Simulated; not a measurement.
Species: the californium ion Cf42+. Configuration: [Kr] 4d9 4f10 5p1 (not the ground configuration).

Calculated with a radial shooting solver on a logarithmic mesh with Libxc functionals: Dirac Kohn-Sham, AM05, spin-unpolarised, spherical densities, point nucleus; open shells fill j = l - 1/2 first.

Energy parts (Ry):
total: -64115.0363
kinetic: 82382.9787
electron-nucleus: -161931.4301
Hartree: 16344.2584
exchange-correlation: -910.8433

Orbitals (lengths in bohr, moments of r in powers of bohr; r(max) is where P^2 peaks):
| orbital | occ. | eigenvalue (Ry) | <r> | <r^2> | <1/r> | r(max) |
|---|---|---|---|---|---|---|
| 1s1/2 | 2 | -10072.73 | 0.01237 | 0.0002172 | 138.9 | 0.007187 |
| 2s1/2 | 2 | -2026.720 | 0.05107 | 0.003166 | 35.62 | 0.04390 |
| 2p1/2 | 2 | -1961.916 | 0.04099 | 0.002150 | 35.44 | 0.03074 |
| 2p3/2 | 4 | -1574.460 | 0.05207 | 0.003307 | 24.53 | 0.04050 |
| 3s1/2 | 2 | -609.8831 | 0.1331 | 0.02044 | 12.88 | 0.1243 |
| 3p1/2 | 2 | -580.7568 | 0.1245 | 0.01823 | 12.75 | 0.1146 |
| 3p3/2 | 4 | -489.2907 | 0.1441 | 0.02417 | 9.853 | 0.1337 |
| 3d3/2 | 4 | -444.9440 | 0.1237 | 0.01794 | 9.755 | 0.1021 |
| 3d5/2 | 6 | -427.0522 | 0.1294 | 0.01949 | 9.213 | 0.1071 |
| 4s1/2 | 2 | -241.5768 | 0.2811 | 0.08930 | 5.687 | 0.2722 |
| 4p1/2 | 2 | -228.2631 | 0.2775 | 0.08771 | 5.577 | 0.2672 |
| 4p3/2 | 4 | -201.7729 | 0.3113 | 0.1099 | 4.591 | 0.3014 |
| 4d3/2 | 4 | -181.2327 | 0.3018 | 0.1046 | 4.445 | 0.2863 |
| 4d5/2 | 5 | -176.2711 | 0.3111 | 0.1108 | 4.258 | 0.2955 |
| 4f5/2 | 6 | -149.9213 | 0.2869 | 0.09412 | 4.056 | 0.2424 |
| 4f7/2 | 4 | -148.4618 | 0.2910 | 0.09669 | 3.987 | 0.2462 |
| 5s1/2 | 0 | -125.6412 | 0.5147 | 0.2958 | 2.963 | 0.5182 |
| 5p1/2 | 1 | -119.5459 | 0.5195 | 0.3026 | 2.891 | 0.5224 |
| 5p3/2 | 0 | -109.7370 | 0.5659 | 0.3587 | 2.518 | 0.5737 |
| 5d3/2 | 0 | -100.3590 | 0.5736 | 0.3712 | 2.417 | 0.5801 |
| 5d5/2 | 0 | -98.47490 | 0.5855 | 0.3866 | 2.346 | 0.5934 |
| 5f5/2 | 0 | -87.12676 | 0.5887 | 0.3942 | 2.204 | 0.5905 |
| 5f7/2 | 0 | -86.57107 | 0.5935 | 0.4005 | 2.180 | 0.5958 |
| 6p1/2 | 0 | -74.52861 | 0.8345 | 0.7779 | 1.790 | 0.8775 |
| 6p3/2 | 0 | -69.72528 | 0.8922 | 0.8890 | 1.609 | 0.9438 |

The highest occupied level is 5p1/2 at -1626.5 eV. The configuration is held as typed, so some empty levels lie below it. Summed over all electrons, <r^2> = 3.407 bohr^2, which gives a Langevin (diamagnetic) susceptibility term of -2.7 x 10^-6 cm^3/mol.

Cost: the run behind this took 0.18 s (wall time) on one thread (processor not recorded).
